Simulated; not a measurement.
Reactions of `[F][Ge]([F])([F])[Cl]`.

Isolated molecules relaxed with PBE0-D4/def2-TZVP; ΔE leaves out vibrations. CBS: MP2 limit from def2 TZ/QZ plus the TZ coupled-cluster correction, frozen cores. This one scheme is used for every species. Functionals use def2-TZVPP. For Br, Ga, Ge, Se outer-core shells are correlated without core-valence functions, which leaves a few kJ/mol of doubt a bond. Scalar relativity is left out up to krypton. One conformer a species, not always the lowest.

```json
{"reaction": "`[F][Ge]([F])([F])[Cl]` + `CSB[SiH3]` → `[F][Ge]([F])([F])[SiH3]` + `CSBCl`", "PBE0-D4 (kJ/mol)": "-60", "ωB97X-V (kJ/mol)": "-58", "ωB97M-V (kJ/mol)": "-60", "CCSD/CBS(def2) (kJ/mol)": "-59", "CCSD(T)/CBS(def2) (kJ/mol)": "-59"}
{"reaction": "`[F][Ge]([F])([F])[Cl]` + NH₃ → `[NH2][Ge]([F])([F])[Cl]` + H–F", "PBE0-D4 (kJ/mol)": "26", "ωB97X-V (kJ/mol)": "32", "ωB97M-V (kJ/mol)": "31", "CCSD/CBS(def2) (kJ/mol)": "24", "CCSD(T)/CBS(def2) (kJ/mol)": "23"}
{"reaction": "`[F][Ge]([F])([F])[Cl]` + `N[SiH2]C[SeH]` → `[F][Ge]([F])([F])[SeH]` + `N[SiH2]CCl`", "PBE0-D4 (kJ/mol)": "27", "ωB97X-V (kJ/mol)": "29", "ωB97M-V (kJ/mol)": "29", "CCSD/CBS(def2) (kJ/mol)": "30", "CCSD(T)/CBS(def2) (kJ/mol)": "30"}
{"reaction": "`[F][Ge]([F])([F])[Cl]` + `O=C=N[SiH2]F` → `O=C=[N][Ge]([F])([F])[F]` + `F[SiH2]Cl`", "PBE0-D4 (kJ/mol)": "21", "ωB97X-V (kJ/mol)": "20", "ωB97M-V (kJ/mol)": "21", "CCSD/CBS(def2) (kJ/mol)": "18", "CCSD(T)/CBS(def2) (kJ/mol)": "18"}
{"reaction": "`[F][Ge]([F])([F])[Cl]` + `CCCCCC(C)(C)C` → `C[C](C)(C)[Ge]([F])([F])[F]` + `CCCCCCl`", "PBE0-D4 (kJ/mol)": "62", "ωB97X-V (kJ/mol)": "65", "ωB97M-V (kJ/mol)": "66", "CCSD/CBS(def2) (kJ/mol)": "60", "CCSD(T)/CBS(def2) (kJ/mol)": "60"}
{"reaction": "`[F][Ge]([F])([F])[Cl]` + `[OH][Ga]([Br])[Br]` → `[F][Ge]([F])([F])[Br]` + `[OH][Ga]([Cl])[Br]`", "PBE0-D4 (kJ/mol)": "4", "ωB97X-V (kJ/mol)": "4", "ωB97M-V (kJ/mol)": "4", "CCSD/CBS(def2) (kJ/mol)": "5", "CCSD(T)/CBS(def2) (kJ/mol)": "5"}
{"reaction": "`[F][Ge]([F])([F])[Cl]` + CH₄ → `[CH3][Ge]([F])([F])[F]` + HCl", "PBE0-D4 (kJ/mol)": "50", "ωB97X-V (kJ/mol)": "50", "ωB97M-V (kJ/mol)": "50", "CCSD/CBS(def2) (kJ/mol)": "43", "CCSD(T)/CBS(def2) (kJ/mol)": "44"}
```

Largest T1 diagnostic: 0.015, for `O=C=N[SiH2]F`.

Wall times of runs on species here (2 to 29 atoms): PBE0-D4/def2-TZVPP single point (22 runs), 0.15 to 15 s each on 2 to 4 threads, plus one NVIDIA H100 GPU for 3 of the runs; wB97X-V/def2-TZVPP single point (22 runs), 0.4 to 13 s each on 2 to 4 threads, plus one NVIDIA H100 GPU for 3 of the runs; PBE0-D4/def2-TZVP relaxation (22 runs), 0.65 s to 1.9 min each on 2 to 4 threads, plus one NVIDIA H100 GPU for 3 of the runs; PBE0-D4/def2-TZVP vibrational analysis (18 runs), 1.2 s to 3.2 min each on 2 to 4 threads. They ran on various AMD EPYC, Arm Neoverse and Intel Xeon processors (where recorded). Some hosts and some GPUs were shared with other jobs. The program was a development build.
